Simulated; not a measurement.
Reactions of FH3O2SeSi (`O[Si](O)(F)[SeH]`).

Gas-phase electronic energies from the program, PBE0-D4/def2-TZVP geometries. CCSD(T)/CBS adds triple-zeta CCSD(T) − MP2 to the extrapolated MP2 energy (def2 sets, frozen cores). This one scheme is used for every species, atoms too. Functionals use def2-TZVPP. No spin–orbit coupling; open shells (•) take unrestricted orbitals. Spin–orbit coupling would lower the free atoms: a little for F, O, Si; clearly for Se. Bonds to Ge, Se are less sure, by a few kJ/mol each and by 10 to 20 or more in all where they break to atoms, as the def2 sets lack core-valence functions. Scalar relativity is left out up to krypton. One conformer a species, not always the lowest.

```csv
reaction,r2SCAN-D4 (kJ/mol),PBE-D4 (kJ/mol),ωB97M-V (kJ/mol),B2PLYP (kJ/mol)
`O[Si](O)(F)[SeH]` + H₂ → H₂Se + `O[SiH](O)F`,43,44,37,30
`O[Si](O)(F)[SeH]` + `[CH3][GeH2][F]` → `[CH3][GeH2][SeH]` + `O[Si](O)(F)F`,-92,-83,-91,-94
`O[Si](O)(F)[SeH]` + `B[Si](O)(F)F` → `O[Si](O)(O)[SeH]` + `B[Si](F)(F)F`,0,1,1,1
`O[Si](O)(F)[SeH]` + `B[SiH2]OC` → `CO[SiH2][Si](O)(O)F` + `B[SeH]`,-46,-55,-41,-48
`O[Si](O)(F)[SeH]` + `[SiH3]C[SiH2]Cl` → `[SiH3]C[SiH2][SeH]` + `O[Si](O)(F)Cl`,-6,-5,-6,-4
`O[Si](O)(F)[SeH]` + H–F → `O[Si](O)(F)F` + H₂Se,-99,-81,-98,-104
`O[Si](O)(F)[SeH]` + NH₃ → `N[Si](O)(O)F` + H₂Se,-14,-5,-17,-19
`O[Si](O)(F)[SeH]` → F• + 3 H• + 2 O• + Se• + Si•,3086,3115,3078,3032
`O[Si](O)(F)[SeH]` + HCl → `O[Si](O)(F)Cl` + H₂Se,-44,-36,-45,-45
`O[Si](O)(F)[SeH]` + `[OH][Al]([F])[O][SiH3]` → `O[Si](O)(F)O[SiH3]` + `[OH][Al]([F])[SeH]`,-39,-33,-38,-37
```

Task: Give the CCSD(T)/CBS values in the same order. (Best estimate.)

Result: The calculation gave: 39, -96, 0, -45, -7, -94, -14, 3108, -41, -40 kJ/mol.

Largest T1 diagnostic: 0.013, for `B[SeH]`.

Wall-clock times of runs on species here (2 to 14 atoms): PBE-D4/def2-TZVPP single point (23 runs), 0.1 to 4.5 s each on 2 to 4 threads, plus one NVIDIA H100 GPU for one of the runs; PBE0-D4/def2-TZVP vibrational analysis (21 runs), 0.15 s to 3.5 min each on 2 to 4 threads. They ran on various AMD EPYC, Arm Neoverse and Intel Xeon processors (where recorded). Some hosts and some GPUs were shared with other jobs. The program was a development build.
